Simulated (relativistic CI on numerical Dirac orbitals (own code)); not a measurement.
# Forbidden transitions in Sg LXXX

Method of calculation: Dirac-Coulomb-Breit CI, KLI orbitals optimised for each configuration, model QED, unscaled Slater integrals (own radial code, finite nucleus).

CI space (outside the closed core [Ne]): 3s2 3p6 3d9, 3s2 3p5 3d10, 3s 3p6 3d10, 3s2 3p6 3d8 4s, 3s2 3p6 3d8 4p, 3s2 3p6 3d8 4d, 3s2 3p4 3d10 4s, 3s2 3p5 3d9 4s, 3s2 3p6 3d8 4f, 3s2 3p4 3d10 4p, 3s2 3p6 3d7 4s2, 3s2 3p5 3d9 4p, 3s2 3p4 3d10 4d, 3s2 3p6 3d7 4s 4p, 3s 3p5 3d10 4s, 3s2 3p5 3d9 4d. Levels of other configurations are missing.

| λ vac (Å) | Lower | Upper | Type | A (s⁻¹) | E lower (Ry) | E upper (Ry) |
| --- | --- | --- | --- | --- | --- | --- |
| 2.4719 | 3s2 3p6 3d9 2D_5/2 [1] | 3s2 3p6 3d8 4d 2D_5/2 [97] | E2 | 1.92e+11 | 0.000 | 368.657 |
| 2.4825 | 3s2 3p6 3d9 2D_3/2 [2] | 3s2 3p6 3d8 4d 2P_3/2 [174] | E2 | 2.09e+11 | 27.115 | 394.199 |
| 2.4831 | 3s2 3p6 3d9 2D_3/2 [2] | 3s2 3p6 3d8 4d 2F_7/2 [171] | E2 | 2.52e+11 | 27.115 | 394.104 |
| 2.4843 | 3s2 3p6 3d9 2D_5/2 [1] | 3s2 3p6 3d8 4d 2P_3/2 [96] | E2 | 4.77e+11 | 0.000 | 366.817 |
| 2.4847 | 3s2 3p6 3d9 2D_3/2 [2] | 3s2 3p6 3d8 4d 2D_5/2 [170] | E2 | 3.74e+11 | 27.115 | 393.871 |
| 2.4887 | 3s2 3p6 3d9 2D_5/2 [1] | 3s2 3p6 3d8 4d 2F_7/2 [93] | E2 | 2.03e+11 | 0.000 | 366.164 |
| 2.4902 | 3s2 3p6 3d9 2D_3/2 [2] | 3s2 3p6 3d8 4d 4D_7/2 [166] | E2 | 1.10e+11 | 27.115 | 393.055 |
| 2.4910 | 3s2 3p6 3d9 2D_5/2 [1] | 3s2 3p6 3d8 4d 2D_5/2 [92] | E2 | 2.22e+11 | 0.000 | 365.817 |
| 2.4933 | 3s2 3p6 3d9 2D_5/2 [1] | 3s2 3p6 3d8 4d 4F_9/2 [88] | E2 | 3.47e+11 | 0.000 | 365.492 |
| 2.4942 | 3s2 3p6 3d9 2D_3/2 [2] | 3s2 3p6 3d8 4d 2D_3/2 [163] | E2 | 2.08e+11 | 27.115 | 392.466 |
| 2.4974 | 3s2 3p6 3d9 2D_5/2 [1] | 3s2 3p6 3d8 4d 2P_3/2 [83] | E2 | 2.13e+11 | 0.000 | 364.890 |
| 2.5593 | 3s2 3p6 3d9 2D_5/2 [1] | 3s2 3p6 3d8 4d 2D_3/2 [64] | E2 | 3.09e+11 | 0.000 | 356.067 |
| 2.5622 | 3s2 3p6 3d9 2D_5/2 [1] | 3s2 3p6 3d8 4d 4P_1/2 [63] | E2 | 4.18e+11 | 0.000 | 355.657 |
| 2.5683 | 3s2 3p6 3d9 2D_3/2 [2] | 3s2 3p6 3d8 4d 4D_3/2 [111] | E2 | 3.50e+11 | 27.115 | 381.935 |
| 2.5694 | 3s2 3p6 3d9 2D_5/2 [1] | 3s2 3p5 3d9 4p 4D_7/2 [60] | E2 | 3.54e+11 | 0.000 | 354.662 |
| 2.5739 | 3s2 3p6 3d9 2D_5/2 [1] | 3s2 3p5 3d9 4p 2F_5/2 [59] | E2 | 5.23e+11 | 0.000 | 354.047 |
| 2.5773 | 3s2 3p6 3d9 2D_3/2 [2] | 3s2 3p6 3d8 4d 4F_5/2 [107] | E2 | 1.35e+11 | 27.115 | 380.686 |
| 2.5789 | 3s2 3p6 3d9 2D_5/2 [1] | 3s2 3p5 3d9 4p 2G_9/2 [57] | E2 | 5.05e+11 | 0.000 | 353.355 |
| 3.0602 | 3s2 3p6 3d9 2D_5/2 [1] | 3s2 3p6 3d8 4s 2G_9/2 [20] | E2 | 7.48e+10 | 0.000 | 297.778 |
| 3.3816 | 3s2 3p6 3d9 2D_5/2 [1] | 3s2 3p6 3d8 4s 2F_7/2 [7] | E2 | 1.52e+11 | 0.000 | 269.482 |

Terms are leading LS components. Brackets give the number of a level in order of energy, since labels repeat. The list gives strong lines, with weight on those to low levels, among the lowest 200 of 694 levels, so that lines to higher ones, which can be the strongest, are missing. Levels whose partners in the same complex of configurations lie outside the list can be far off, and so can their lines. Rates are taken at the computed energies, electric ones in the length gauge.

At this charge energies of transitions that change n are usually good to better than 1 %, and those within a shell (Δn = 0) to a few per cent.

LS names give the leading component of a level, which can be under half, so a name can repeat, a term be missing and a line seem to break the LS rules.

The calculation behind this took 0.76 s (wall time) on one thread (processor not recorded).
